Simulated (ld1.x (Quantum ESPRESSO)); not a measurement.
neptunium: excitation energies, all-electron against RRKJ

Np, norm-conserving RRKJ (Kleinman–Bylander form), made with ld1.x (Quantum ESPRESSO) 7.5 (LDA (PZ), fully relativistic). Core [Xe] 4f14 5d10, reference 5f4 6s2 6p6 6d1.5 7s1.5 7p0. Waves: 6p (bound): rc 2.40 bohr; 6d (bound): rc 3.65 bohr; 5f (bound): rc 1.60 bohr; 6s (bound): rc 1.75 bohr. Local part: the s channel. Core correction: a·sin(br)/r model core inside 1.65 bohr.

Open shells are filled in proportion to 2j + 1 (rel_dist='average').

Occupied shells without a wave of their own: 7s. They enter only through the test configuration that unscreens the potential, and ld1.x also counts them in the model core charge.

Energies are relative to the spin-unpolarised reference configuration 5f4 6s2 6p6 6d1.5 7s1.5 7p0; without spin polarisation the order of configurations can differ from experiment.

ld1.x takes every shell without a wave as core, so the model core holds the 7s electrons as well and exchange and correlation see them twice. This cancels in the reference configuration, but the file is broken for other ones, and its errors say nothing about a proper core correction.

| valence configuration | charge | ΔE all-electron (eV) | error AE − PS (meV) |
| --- | --- | --- | --- |
| 5f4 6s2 6p6 6d1 7s2 7p0 | 0 | -1.041 | +90 |
| 5f4 6s2 6p6 6d1 7s1 7p0 | +1 | 6.011 | -189 |
| 5f4 6s2 6p6 6d1 7s0 7p0 | +2 | 18.566 | -813 |
| 5f3 6s2 6p6 6d2 7s2 7p0 | 0 | 1.971 | +114 |
| 5f4 6s2 6p6 6d1 7s0 7p1 | +1 | 10.151 | -389 |
| 5f4 6s2 6p6 6d0 7s2 7p0 | +1 | 4.542 | +83 |
| 5f4 6s2 6p6 6d0 7s2 7p1 | 0 | 0.530 | +125 |

An occupied level of the Bessel-basis test differs from the generator's by 0.78 Ry, so cutoffs and ghosts were not judged.

Timing: the calculation behind this took 2.6 s of wall time on one thread (processor not recorded).
